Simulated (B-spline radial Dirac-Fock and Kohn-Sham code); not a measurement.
## Magnetic form factor of the 5f shell of Bk⁵⁺

System: Bk⁵⁺ in the configuration [Rn] 5f6, inside a Watson sphere of charge -5 and radius 3 Å (a model of the Madelung potential; inside it an electron's potential energy is raised by 24.0 eV).

Level of theory: Dirac-Fock densities; a B-spline atomic structure program. ⟨j_K⟩ is the integral of the 5f radial density with the spherical Bessel function j_K(4πsr), s = sin θ/λ.

| s (Å⁻¹) | ⟨j0⟩ | ⟨j2⟩ | ⟨j4⟩ | ⟨j6⟩ |
| --- | --- | --- | --- | --- |
| 0 | 1.0000 | 0.0000 | 0.0000 | 0.0000 |
| 0.05 | 0.9757 | 0.0096 | 0.0000 | 0.0000 |
| 0.1 | 0.9066 | 0.0365 | 0.0006 | 0.0000 |
| 0.15 | 0.8025 | 0.0751 | 0.0028 | 0.0001 |
| 0.2 | 0.6769 | 0.1182 | 0.0077 | 0.0004 |
| 0.25 | 0.5439 | 0.1587 | 0.0161 | 0.0011 |
| 0.3 | 0.4155 | 0.1912 | 0.0279 | 0.0028 |
| 0.35 | 0.3003 | 0.2127 | 0.0421 | 0.0055 |
| 0.4 | 0.2031 | 0.2224 | 0.0576 | 0.0096 |
| 0.45 | 0.1256 | 0.2212 | 0.0729 | 0.0150 |
| 0.5 | 0.0672 | 0.2111 | 0.0867 | 0.0215 |
| 0.6 | -0.0013 | 0.1734 | 0.1065 | 0.0362 |
| 0.7 | -0.0243 | 0.1266 | 0.1141 | 0.0505 |
| 0.8 | -0.0221 | 0.0826 | 0.1105 | 0.0618 |
| 0.9 | -0.0095 | 0.0472 | 0.0990 | 0.0688 |
| 1 | 0.0049 | 0.0221 | 0.0831 | 0.0713 |
| 1.1 | 0.0168 | 0.0063 | 0.0659 | 0.0697 |
| 1.2 | 0.0246 | -0.0020 | 0.0494 | 0.0651 |
| 1.4 | 0.0291 | -0.0044 | 0.0230 | 0.0505 |
| 1.6 | 0.0241 | 0.0013 | 0.0071 | 0.0343 |

Radial moments of the shell: ⟨r²⟩ = 1.334, ⟨r⁴⟩ = 3.130, ⟨r⁶⟩ = 12.01 in powers of bohr.

Values without a named source are computed, but for edge energies of neutral atoms, which are taken from tables.
